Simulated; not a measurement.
`C/N=C\[SiH3]` and `[CH3][GaH]/[N]=C\[SiH3]` differ in one atom or group.

PBE0-D4/def2-TZVP geometries, multiplicity 1. Each molecule was computed in one conformer, which needn't be the lowest.

Scalar relativity is left out up to krypton.

```tsv
property	`C/N=C\[SiH3]`
HOMO–LUMO gap (PBE/def2-TZVPP) / eV	3.54
size of the dipole moment (B3LYP/def2-TZVPP) / D	1.05
LUMO energy (PBE0/def2-TZVPP) / eV	-1.03
HOMO–LUMO gap (PBE0/def2-TZVPP) / eV	5.96
HOMO energy (PBE0/def2-TZVPP) / eV	-6.98
HOMO energy (ωB97M-V/def2-TZVPP) / eV	-9.28
```

Give the same properties after the change, and the shifts. (Estimate.)

Computed: 
```tsv
property	`[CH3][GaH]/[N]=C\[SiH3]`	shift
HOMO–LUMO gap (PBE/def2-TZVPP) / eV	2.94	-0.60
size of the dipole moment (B3LYP/def2-TZVPP) / D	0.80	-0.25
LUMO energy (PBE0/def2-TZVPP) / eV	-0.96	0.07
HOMO–LUMO gap (PBE0/def2-TZVPP) / eV	5.18	-0.78
HOMO energy (PBE0/def2-TZVPP) / eV	-6.15	0.83
HOMO energy (ωB97M-V/def2-TZVPP) / eV	-8.34	0.94
```

With PBE0 the HOMO rises by 0.83 eV and the LUMO rises by 0.07 eV, so the gap narrows by about 0.76 eV. PBE moves the HOMO by 0.59 eV and ωB97M-V by 0.94 eV. Dipoles are sizes alone; their direction can turn.

B3LYP here is the variant with VWN-RPA as its local correlation; programs differ in this.

Positive LUMOs are unbound, so they and the gaps depend on the basis.

Wall times of runs on species here (11 to 13 atoms): PBE0-D4/def2-TZVPP single point (2 runs), 2.6 to 3.8 s each on 2 threads, plus one NVIDIA H100 GPU for one of the runs; PBE0-D4/def2-TZVP vibrational analysis, 3.1 min on 2 threads. They ran on AMD EPYC 7R13 or Arm Neoverse V1. The hosts and some GPUs were shared with other jobs. The program was a development build.
